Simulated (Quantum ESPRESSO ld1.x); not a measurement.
Input file for ld1.x (Quantum ESPRESSO 7.5):

```
 &input
    atom='Pa',
    iswitch=1,
    rel=1,
    lsd=1,
    dft='SLA-VWN',
    config='[He] 2s2 2p3',
    verbosity='high',
    prefix='ld1',
    max_out_wfc=37,
    file_charge='ld1.rho',
 /
```

Command: `OMP_NUM_THREADS=1 ld1.x < ld1.in > ld1.out`

Output:

```
     Program LD1 v.7.5 starts

     --------------------------- All-electron run ----------------------------

     scalar relativistic calculation

     atomic number is 91.00
     dft =SLA-VWN   lsd =1 sic =0 latt =0  beta=0.20 tr2=1.0E-14
     Exchange-correlation= SLA-VWN
                           (   1   2   0   0   0   0   0)
     mesh =2141 r(mesh) = 100.39782 a.u. xmin = -8.00 dx = 0.00800
     1 Ry =  13.60569312 eV, c = 137.03599908

     n l     nl                  e(Ry)          e(Ha)          e(eV)
     1 0     1S 1( 1.00)   -9053.851099548   -4526.925549774-123183.9196417
     2 0     2S 1( 1.00)   -2221.679469220   -1110.839734610 -30227.4890759
     2 1     2P 1( 3.00)   -1972.294800494    -986.147400247 -26834.4378036
     1 0     1S 2( 1.00)   -9048.163613330   -4524.081806665-123106.5374496
     2 0     2S 2( 1.00)   -2212.651924780   -1106.325962390 -30104.6630766
     2 1     2P 2( 0.00)   -1962.103605647    -981.051802824 -26695.7795340

     final scf error:  6.5E-15 reached in  12 iterations

     Etot =  -29534.925808 Ry,  -14767.462904 Ha, -401843.136956 eV
     Total magnetization:    3.00 Bohr mag.

     Ekin =   37512.011900 Ry,   18756.005950 Ha,  510376.922335 eV
     Encl =  -67962.136307 Ry,  -33981.068153 Ha, -924671.970573 eV
     Eh   =    1164.146135 Ry,     582.073067 Ha,   15839.015059 eV
     Exc  =    -248.947536 Ry,    -124.473768 Ha,   -3387.103778 eV

     normalization and overlap integrals

     s(1S/1S) =  1.000000  <r> =   0.0138  <r2> =    0.0003  r(max) =   0.0083
     s(1S/2S) = -0.053978
     s(2S/2S) =  1.000000  <r> =   0.0568  <r2> =    0.0038  r(max) =   0.0483
     s(2P/2P) =  1.000000  <r> =   0.0523  <r2> =    0.0033  r(max) =   0.0408
     s(1S/1S) =  1.000000  <r> =   0.0138  <r2> =    0.0003  r(max) =   0.0082
     s(1S/2S) = -0.053899
     s(2S/2S) =  1.000000  <r> =   0.0569  <r2> =    0.0038  r(max) =   0.0483
     s(2P/2P) =  1.000000  <r> =   0.0524  <r2> =    0.0034  r(max) =   0.0408

     ------------------------ End of All-electron run ------------------------
```

Run on one thread of a shared host, so times are rough (Intel(R) Xeon(R) Processor @ 2.60GHz): 0.55 s of CPU time, 0.58 s wall, 12 iterations on 2141 mesh points.
